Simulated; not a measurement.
Results of a calculation; reference values are marked as such.
Ionisation ladder of europium, from Eu to Eu21+. Each ion is in the ground configuration listed by NIST, and IE = E(next ion) - E(this ion). Level of theory: scalar-relativistic Kohn-Sham, PBE, spin-polarised, spherical densities, finite nucleus; open shells are filled with parallel spins first (spin-orbit coupling, left out, can overturn this in heavy ions); Fermi nuclear charge, rms radius 5.1115 fm (a radial shooting solver on a logarithmic mesh with Libxc functionals).

species	configuration	IE, Delta-SCF (eV)	-e(HOMO) (eV)	HOMO	<r> HOMO (bohr)	IE, NIST (eV)	kind	error (eV)
Eu	[Xe] 4f7 6s2	5.608	3.458	6s down	4.37	5.670	exp.	-0.062
Eu+	[Xe] 4f7 6s1	11.531	8.916	6s up	3.81	11.24	semi-emp.	+0.291
Eu2+	[Xe] 4f7	26.002	17.631	4f up	0.937	24.84	semi-emp.	+1.162
Eu3+	[Xe] 4f6	44.457	34.769	4f up	0.866	42.9	semi-emp.	+1.517
Eu4+	[Xe] 4f5	71.882	54.433	4f up	0.816	-		-
Eu5+	[Kr] 4d10 4f5 5s2 5p5	85.726	70.776	4f up	0.804	89	theory	-3.274
Eu6+	[Kr] 4d10 4f5 5s2 5p4	99.776	87.836	4f up	0.793	105	theory	-5.224
Eu7+	[Kr] 4d10 4f5 5s2 5p3	120.57	105.57	4f up	0.783	120	theory	+0.6
Eu8+	[Kr] 4d10 4f5 5s2 5p2	136.17	123.67	4f up	0.771	144	theory	-7.8
Eu9+	[Kr] 4d10 4f5 5s2 5p1	151.97	142.33	4f up	0.758	161	theory	-9.0
Eu10+	[Kr] 4d10 4f5 5s2	175.04	161.49	4f up	0.746	183	theory	-8.0
Eu11+	[Kr] 4d10 4f4 5s2	203.09	188.79	4f up	0.719	213	theory	-9.9
Eu12+	[Kr] 4d10 4f3 5s2	232.59	217.58	4f up	0.695	243	theory	-10.4
Eu13+	[Kr] 4d10 4f2 5s2	260.48	247.77	4f up	0.674	263	theory	-2.5
Eu14+	[Kr] 4d10 4f2 5s1	282.68	271.51	4f up	0.667	281	theory	+1.7
Eu15+	[Kr] 4d10 4f2	311.41	295.05	4f up	0.658	311	theory	+0.4
Eu16+	[Kr] 4d10 4f1	344.91	327.95	4f up	0.641	344.4	semi-emp.	+0.5
Eu17+	[Kr] 4d10	521.44	503.86	4d	0.602	518	theory	+3.4
Eu18+	[Kr] 4d9	557.37	539.53	4d down	0.595	553	theory	+4.4
Eu19+	[Kr] 4d8	593.83	575.75	4d down	0.588	590	theory	+3.8
Eu20+	[Kr] 4d7	630.76	612.47	4d down	0.581	630	theory	+0.8
Eu21+	[Kr] 4d6	668.11	649.63	4d down	0.574	667	theory	+1.1

Reference values: NIST Atomic Spectra Database (exp. = measured, semi-emp. = semi-empirical, theory = theoretical value adopted there). Errors are taken from the NIST values before rounding. The ionisation energy per charge of the ion left behind rises most, in proportion, at Eu2+ ([Xe] 4f7), from 5.765 to 8.667 eV. Against the entries that are not theoretical the mean signed error is +2.0 % and the largest +4.7 %. Open shells are spherical and high-spin; term and fine-structure splittings are not resolved. Spin-orbit splitting is averaged out at the scalar-relativistic level. No tabulated value is given for the 4+ ions of Nd, Pm and Eu to Yb, where it belongs to another shell than the one emptied here.

Time and hardware: 23 timed runs behind this needed 0.15 to 0.25 s of wall time each (median 0.19 s), on one thread (processor not recorded).
